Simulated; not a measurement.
Born–Oppenheimer molecular dynamics of BFH₅NO₂ (10 atoms, charge 0, multiplicity 1). It starts at the highest image of a converged band. Of that band: The profile has 2 maxima (images 1, 5) with wells between them (image 3): this band takes more than one step, which may be the mechanism or a detour left from its start path. A structure lower than the first end lies on the path between it and the top, so the climb from that side starts below the end, which may itself be a saddle point or a shallow side well. A vibrational analysis at the climbing image gives one clearly imaginary mode, 812i cm⁻¹: a first-order saddle point.

Theory: RKS BLYP-D4/cc-pVDZ.

```json
{"ensemble": "NVE (velocity Verlet)", "time step": "0.5 fs", "steps asked": "200", "starting velocities drawn for": "300 K", "seed": "9423"}
```

Frames 0.5 fs apart, positions in Å, forces in eV/Å.

Velocities at 30.0 fs (Å/ps):

```
B -5.65 7.17 10.79
F 7.96 -7.31 -11.54
O -0.60 -4.24 4.59
O 0.27 0.29 -1.57
H -21.06 -5.17 -7.71
N -3.56 7.78 3.71
H -3.44 25.81 -10.10
H -3.83 3.61 10.92
H -3.10 0.57 2.18
H -3.46 -9.35 7.00
```

```xyz
10
Properties=species:S:1:pos:R:3:forces:R:3 time_fs=30.0 energy_less_start_eV=-0.229 T=523
B -0.409 0.338 0.041 -0.18 0.44 -0.53
F 1.025 -0.904 -1.377 0.38 -0.44 -0.24
O -0.024 1.565 -0.477 0.92 0.29 1.12
O -1.629 -0.150 -0.317 -1.16 0.71 -1.44
H 1.034 -1.033 -0.398 0.05 0.10 -0.38
N 0.356 -0.506 0.955 -0.72 -0.70 0.51
H 0.807 1.858 -0.014 -0.56 -0.05 -0.65
H -1.960 0.444 -1.071 0.26 -0.98 1.09
H 0.846 -0.020 1.692 0.46 0.14 0.58
H -0.273 -1.237 1.360 0.54 0.49 -0.07
10
Properties=species:S:1:pos:R:3:forces:R:3 time_fs=30.5 energy_less_start_eV=-0.243 T=536
B -0.412 0.342 0.047 -0.17 0.37 -0.52
F 1.029 -0.907 -1.383 0.35 -0.45 -0.14
O -0.025 1.563 -0.474 0.87 0.42 1.03
O -1.629 -0.150 -0.318 -1.10 0.64 -1.29
H 1.024 -1.035 -0.402 0.08 0.12 -0.44
N 0.354 -0.502 0.956 -0.86 -0.91 0.55
H 0.804 1.871 -0.020 -0.54 -0.10 -0.60
H -1.962 0.445 -1.064 0.21 -0.89 0.95
H 0.845 -0.020 1.694 0.50 0.16 0.62
H -0.274 -1.241 1.363 0.65 0.64 -0.15
10
Properties=species:S:1:pos:R:3:forces:R:3 time_fs=31.0 energy_less_start_eV=-0.262 T=554
B -0.415 0.345 0.052 -0.16 0.28 -0.51
F 1.033 -0.911 -1.389 0.32 -0.45 -0.07
O -0.025 1.561 -0.472 0.77 0.53 0.91
O -1.629 -0.149 -0.319 -0.99 0.49 -1.04
H 1.013 -1.038 -0.408 0.12 0.13 -0.47
N 0.352 -0.499 0.958 -0.90 -1.02 0.62
H 0.801 1.884 -0.027 -0.46 -0.13 -0.52
H -1.963 0.443 -1.055 0.12 -0.72 0.71
H 0.845 -0.019 1.697 0.50 0.15 0.58
H -0.273 -1.244 1.367 0.70 0.73 -0.20
10
Properties=species:S:1:pos:R:3:forces:R:3 time_fs=31.5 energy_less_start_eV=-0.283 T=575
B -0.418 0.349 0.057 -0.16 0.19 -0.48
F 1.037 -0.915 -1.394 0.29 -0.44 -0.03
O -0.025 1.559 -0.469 0.61 0.61 0.75
O -1.630 -0.149 -0.320 -0.83 0.26 -0.70
H 1.003 -1.039 -0.414 0.15 0.14 -0.48
N 0.350 -0.495 0.961 -0.85 -1.02 0.71
H 0.796 1.896 -0.036 -0.33 -0.14 -0.42
H -1.964 0.440 -1.044 -0.03 -0.47 0.38
H 0.847 -0.018 1.702 0.45 0.10 0.48
H -0.271 -1.245 1.369 0.70 0.76 -0.22
10
Properties=species:S:1:pos:R:3:forces:R:3 time_fs=32.0 energy_less_start_eV=-0.302 T=593
B -0.421 0.353 0.062 -0.15 0.10 -0.45
F 1.041 -0.919 -1.400 0.27 -0.43 -0.02
O -0.025 1.558 -0.466 0.41 0.67 0.58
O -1.630 -0.149 -0.322 -0.63 -0.02 -0.29
H 0.994 -1.041 -0.422 0.18 0.14 -0.46
N 0.347 -0.492 0.963 -0.73 -0.93 0.82
H 0.790 1.908 -0.045 -0.16 -0.12 -0.29
H -1.965 0.436 -1.032 -0.21 -0.16 -0.01
H 0.849 -0.017 1.708 0.36 0.02 0.33
H -0.267 -1.244 1.371 0.65 0.72 -0.20
10
Properties=species:S:1:pos:R:3:forces:R:3 time_fs=32.5 energy_less_start_eV=-0.313 T=603
B -0.424 0.357 0.067 -0.13 0.00 -0.41
F 1.045 -0.923 -1.406 0.24 -0.42 -0.05
O -0.024 1.556 -0.463 0.18 0.71 0.39
O -1.631 -0.148 -0.323 -0.40 -0.33 0.15
H 0.985 -1.042 -0.431 0.21 0.13 -0.40
N 0.345 -0.489 0.965 -0.53 -0.74 0.93
H 0.784 1.920 -0.056 0.04 -0.08 -0.16
H -1.966 0.431 -1.021 -0.41 0.18 -0.44
H 0.852 -0.015 1.714 0.26 -0.07 0.14
H -0.262 -1.241 1.373 0.54 0.61 -0.15
10
Properties=species:S:1:pos:R:3:forces:R:3 time_fs=33.0 energy_less_start_eV=-0.316 T=606
B -0.427 0.361 0.072 -0.12 -0.09 -0.37
F 1.050 -0.927 -1.412 0.23 -0.40 -0.10
O -0.024 1.554 -0.461 -0.05 0.73 0.20
O -1.631 -0.148 -0.324 -0.17 -0.63 0.57
H 0.976 -1.043 -0.440 0.23 0.12 -0.32
N 0.343 -0.486 0.968 -0.28 -0.50 1.01
H 0.779 1.931 -0.066 0.24 -0.03 -0.02
H -1.968 0.427 -1.010 -0.61 0.51 -0.84
H 0.856 -0.014 1.721 0.15 -0.16 -0.06
H -0.255 -1.237 1.374 0.39 0.44 -0.07
10
Properties=species:S:1:pos:R:3:forces:R:3 time_fs=33.5 energy_less_start_eV=-0.311 T=602
B -0.430 0.365 0.076 -0.10 -0.19 -0.33
F 1.054 -0.931 -1.418 0.21 -0.38 -0.18
O -0.024 1.552 -0.458 -0.26 0.76 0.03
O -1.632 -0.148 -0.326 0.01 -0.87 0.90
H 0.968 -1.044 -0.451 0.24 0.11 -0.21
N 0.340 -0.483 0.970 -0.01 -0.20 1.05
H 0.773 1.943 -0.077 0.42 0.02 0.10
H -1.972 0.423 -1.002 -0.76 0.77 -1.15
H 0.861 -0.013 1.728 0.04 -0.24 -0.25
H -0.248 -1.232 1.375 0.20 0.22 0.04
10
Properties=species:S:1:pos:R:3:forces:R:3 time_fs=34.0 energy_less_start_eV=-0.305 T=596
B -0.433 0.368 0.081 -0.08 -0.28 -0.29
F 1.058 -0.935 -1.423 0.21 -0.35 -0.28
O -0.024 1.551 -0.455 -0.42 0.81 -0.12
O -1.632 -0.147 -0.327 0.12 -0.99 1.09
H 0.960 -1.044 -0.462 0.25 0.09 -0.08
N 0.338 -0.480 0.973 0.27 0.11 1.05
H 0.769 1.954 -0.087 0.55 0.05 0.19
H -1.978 0.422 -0.996 -0.83 0.91 -1.31
H 0.865 -0.012 1.734 -0.06 -0.30 -0.41
H -0.239 -1.226 1.376 -0.01 -0.04 0.16
10
Properties=species:S:1:pos:R:3:forces:R:3 time_fs=34.5 energy_less_start_eV=-0.301 T=592
B -0.436 0.372 0.086 -0.06 -0.37 -0.25
F 1.062 -0.939 -1.429 0.20 -0.33 -0.39
O -0.024 1.550 -0.452 -0.51 0.88 -0.23
O -1.633 -0.148 -0.328 0.12 -0.96 1.08
H 0.953 -1.044 -0.473 0.25 0.08 0.06
N 0.335 -0.477 0.976 0.53 0.41 1.00
H 0.766 1.966 -0.097 0.61 0.05 0.25
H -1.986 0.423 -0.993 -0.80 0.89 -1.27
H 0.869 -0.013 1.739 -0.13 -0.34 -0.54
H -0.231 -1.220 1.378 -0.22 -0.30 0.29
10
Properties=species:S:1:pos:R:3:forces:R:3 time_fs=35.0 energy_less_start_eV=-0.302 T=593
B -0.439 0.376 0.090 -0.04 -0.45 -0.22
F 1.067 -0.943 -1.435 0.20 -0.30 -0.50
O -0.024 1.549 -0.449 -0.52 0.99 -0.31
O -1.633 -0.148 -0.329 0.02 -0.79 0.91
H 0.947 -1.044 -0.484 0.24 0.06 0.19
N 0.333 -0.474 0.979 0.73 0.66 0.92
H 0.764 1.977 -0.106 0.60 0.01 0.27
H -1.995 0.426 -0.994 -0.67 0.73 -1.06
H 0.873 -0.014 1.743 -0.17 -0.34 -0.61
H -0.224 -1.215 1.380 -0.41 -0.55 0.40
10
Properties=species:S:1:pos:R:3:forces:R:3 time_fs=35.5 energy_less_start_eV=-0.305 T=596
B -0.442 0.379 0.095 -0.02 -0.52 -0.20
F 1.071 -0.947 -1.441 0.21 -0.28 -0.59
O -0.024 1.548 -0.446 -0.45 1.13 -0.35
O -1.634 -0.148 -0.329 -0.16 -0.51 0.60
H 0.941 -1.044 -0.494 0.23 0.05 0.31
N 0.330 -0.471 0.983 0.86 0.82 0.82
H 0.764 1.989 -0.115 0.51 -0.07 0.27
H -2.006 0.431 -0.997 -0.45 0.45 -0.71
H 0.877 -0.016 1.746 -0.17 -0.32 -0.64
H -0.217 -1.211 1.383 -0.55 -0.73 0.48
```

Of the whole run (100 fs, mean temperature of the second half 398 K): The conserved energy stayed within 0.2 meV per atom of its start (net change 0.047 meV per atom), so the integration is sound. The kinetic energy rose, since the run started high on the potential surface and went downhill. It ends in pieces (BH4NO2 + FH), so much of that is their flight and rotation, not heat. A run of 0.1 ps of so small a system gives no equilibrium averages. The orbitals stay closed-shell, which can raise the energy where a bond breaks towards radicals; this wasn't checked here.

The run took 2.4 min on 2 threads of Intel(R) Xeon(R) 6975P-C (Granite Rapids) (shared host), peak memory 0.15 GiB.
